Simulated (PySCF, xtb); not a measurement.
1-chloro-4,4,4-trifluorobuta-1,2-diene (C4H2ClF3), SMILES FC(F)(F)C=C=CCl.

Harmonic wavenumbers (cm⁻¹) from xtb with GFN2-xTB at its own minimum, in rising order: 21, 68, 140, 172, 299, 363, 408, 462, 500, 516, 615, 707, 734, 810, 836, 1038, 1049, 1090, 1160, 1174, 1368, 2065, 3061, 3064.

What does PBE-D3(BJ)/def2-SVP in PySCF 2.14.0 give at its own minimum? (Estimate from the structure and the level; the computed values follow.)

39, 73, 160, 186, 320, 373, 433, 500, 547, 552, 672, 733, 768, 834, 842, 1074, 1129, 1142, 1213, 1258, 1389, 2031, 3085, 3118. Paired by order, the mean absolute difference is 34 cm⁻¹ and the zero-point energies are 31.1 and 32.1 kcal/mol.
